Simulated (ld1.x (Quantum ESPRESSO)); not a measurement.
## Pseudopotential generation for mendelevium (Md): PAW, revPBE, fully relativistic.

```
Element                 : Md (Z = 101)
Generator               : ld1.x (Quantum ESPRESSO) 7.5
Type                    : PAW
Functional              : revPBE
Relativity              : fully relativistic
Frozen core             : [Rn]
Valence charge          : 15
Reference configuration : 5f12 6d1 7s2 7p0
Partial waves           : 7s (bound): rcut 2.40, rcutus 3.20 bohr; 7s channel at 2.05 Ry: rcut 2.40, rcutus 3.20 bohr; 7p (bound, empty): rcut 3.15, rcutus 3.60 bohr; 7p channel at 0.45 Ry: rcut 3.15, rcutus 3.60 bohr; 6d (bound): rcut 2.85, rcutus 3.80 bohr; 6d channel at 0.3 Ry: rcut 2.85, rcutus 3.80 bohr; 5f (bound): rcut 0.85, rcutus 1.10 bohr; 5f channel at 2.1 Ry: rcut 0.85, rcutus 1.10 bohr
Local potential         : all-electron potential smoothed inside 1.65 bohr (lloc = -1)
Core correction         : Bessel-smoothed model core inside 0.85 bohr
Augmentation charge     : PSQ, inside the norm-conserving radii
```

Open shells are filled in proportion to 2j + 1 (rel_dist='average').

All-electron outer shells of the reference configuration (revPBE, scalar-relativistic, ld1.x):

```json
{"shell": "6s", "level (eV)": "-66.48", "outermost node (bohr)": "0.65", "outermost maximum (bohr)": "1.12"}
{"shell": "6p", "level (eV)": "-28.72", "outermost node (bohr)": "0.75", "outermost maximum (bohr)": "1.36"}
{"shell": "5f", "level (eV)": "-10.40", "outermost node (bohr)": "0.36", "outermost maximum (bohr)": "0.80"}
{"shell": "7s", "level (eV)": "-4.92", "outermost node (bohr)": "1.45", "outermost maximum (bohr)": "3.00"}
{"shell": "6d", "level (eV)": "-1.45", "outermost node (bohr)": "0.89", "outermost maximum (bohr)": "2.14"}
{"shell": "7p", "level (eV)": "-1.09", "outermost node (bohr)": "1.91", "outermost maximum (bohr)": "4.64"}
```

(1) Does the generator finish with these settings?

Results:

(1) No. ld1.x (Quantum ESPRESSO) 7.5 stopped with "new_paw_hamiltonian: negative rho": the spherical valence density built from the smooth waves and the augmentation charge turned negative at some radius.

Run time: the calculation behind this lasted 0.25 s of wall time on one thread (processor not recorded).
